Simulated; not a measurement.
Species: Bh12+. Configuration: [Xe] 4f14 5d10 5f9 6s1.5 6p6 7p0.5 (fractional occupations, a model configuration).

All-electron calculation, scalar-relativistic Kohn-Sham, LDA (Slater exchange, Perdew-Wang correlation), spin-polarised, spherical densities, finite nucleus; open shells are filled with parallel spins first (spin-orbit coupling, left out, can overturn this in heavy ions); Fermi nuclear charge, rms radius 5.97 fm (estimated from 0.836 A^(1/3) + 0.57 fm). Program: a radial shooting solver on a logarithmic mesh with Libxc functionals.

Energy parts (hartree):
total: -41413.4262
kinetic: 52810.1355
electron-nucleus: -107795.7257
Hartree: 14168.2919
exchange-correlation: -596.1280

Orbitals (lengths in bohr, moments of r in powers of bohr):
| orbital | occ. | eigenvalue (hartree) | <r^4> | <1/r> | <r> |
|---|---|---|---|---|---|
| 1s up | 1 | -6246.484 | 8.325e-08 | 166.7 | 0.01070 |
| 1s down | 1 | -6246.480 | 8.325e-08 | 166.7 | 0.01070 |
| 2s up | 1 | -1250.521 | 0.00001046 | 39.38 | 0.04486 |
| 2s down | 1 | -1250.515 | 0.00001046 | 39.38 | 0.04486 |
| 2p up | 3 | -971.6839 | 0.00001161 | 29.46 | 0.04413 |
| 2p down | 3 | -971.6782 | 0.00001161 | 29.46 | 0.04413 |
| 3s up | 1 | -337.0291 | 0.0003697 | 14.20 | 0.1166 |
| 3s down | 1 | -336.9808 | 0.0003697 | 14.20 | 0.1166 |
| 3p up | 3 | -262.0760 | 0.0005123 | 11.50 | 0.1247 |
| 3p down | 3 | -262.0241 | 0.0005122 | 11.50 | 0.1247 |
| 3d up | 5 | -211.9009 | 0.0004075 | 10.43 | 0.1146 |
| 3d down | 5 | -211.8574 | 0.0004074 | 10.43 | 0.1146 |
| 4s up | 1 | -99.69070 | 0.006976 | 6.231 | 0.2490 |
| 4s down | 1 | -99.65386 | 0.006975 | 6.230 | 0.2490 |
| 4p up | 3 | -75.35719 | 0.01077 | 5.192 | 0.2758 |
| 4p down | 3 | -75.32232 | 0.01075 | 5.192 | 0.2757 |
| 4d up | 5 | -56.24975 | 0.01309 | 4.664 | 0.2846 |
| 4d down | 5 | -56.21120 | 0.01306 | 4.665 | 0.2845 |
| 4f up | 7 | -37.84574 | 0.01229 | 4.319 | 0.2716 |
| 4f down | 7 | -37.79450 | 0.01225 | 4.319 | 0.2715 |
| 5s up | 1 | -30.82699 | 0.1031 | 2.945 | 0.4942 |
| 5s down | 1 | -30.69361 | 0.1026 | 2.951 | 0.4935 |
| 5p up | 3 | -22.74201 | 0.1781 | 2.462 | 0.5640 |
| 5p down | 3 | -22.58444 | 0.1775 | 2.466 | 0.5633 |
| 5d up | 5 | -15.82875 | 0.2986 | 2.114 | 0.6340 |
| 5d down | 5 | -15.66079 | 0.2989 | 2.116 | 0.6337 |
| 6s up | 1 | -11.07995 | 1.498 | 1.405 | 0.9730 |
| 6s down | 0.5 | -10.94834 | 1.525 | 1.397 | 0.9772 |
| 5f up | 7 | -9.33006 | 0.6426 | 1.725 | 0.7465 |
| 5f down | 2 | -9.16464 | 0.6551 | 1.722 | 0.7486 |
| 6p up | 3 | -8.60160 | 2.830 | 1.166 | 1.140 |
| 6p down | 3 | -8.50268 | 2.886 | 1.157 | 1.146 |
| 7p up | 0.5 | -4.58065 | 27.31 | 0.6531 | 2.029 |
| 7p down | 0 | -4.51777 | 27.80 | 0.6518 | 2.035 |

The highest occupied level is 7p up at -124.65 eV. Spin moment in Bohr magnetons: 6.

The run behind this took 0.42 s of wall time on one thread of Arm Neoverse N1. The host was shared, so the time is rough.
